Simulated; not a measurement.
Values are calculated unless marked as measured or tabulated.
Ca XII, configuration [He] 2s2 2p5.

Level of theory: Dirac Kohn-Sham, PBE, spin-unpolarised, spherical densities, point nucleus; open shells are shared between the two j in proportion to 2j + 1; speed of light set to 1370.36 atomic units (10 times the physical value, a model run) (a radial shooting solver on a logarithmic mesh with Libxc functionals).

Energy parts (eV):
part                      energy
total                 -16837.103
kinetic                16829.471
electron-nucleus      -36920.506
Hartree                 4001.712
exchange-correlation    -747.779

Orbitals (lengths in bohr, moments of r in powers of bohr; r(max) is where P^2 peaks):
orbital     occ.  eigenvalue (eV)  <1/r>   r(max)     <r^2>      <r>
1s1/2          2        -4258.831  19.56  0.05078  0.008010  0.07725
2s1/2          2        -697.7580  4.149   0.2964    0.1480   0.3546
2p1/2    1.66667        -627.8768  4.086   0.2406    0.1203   0.3134
2p3/2    3.33333        -627.8368  4.086   0.2406    0.1203   0.3135

The highest occupied level is 2p3/2 at -627.84 eV. The density falls to 0.001 e/bohr^3 at r = 1.13 bohr.

The run behind this took 0.04 s of wall time on one thread (processor not recorded).
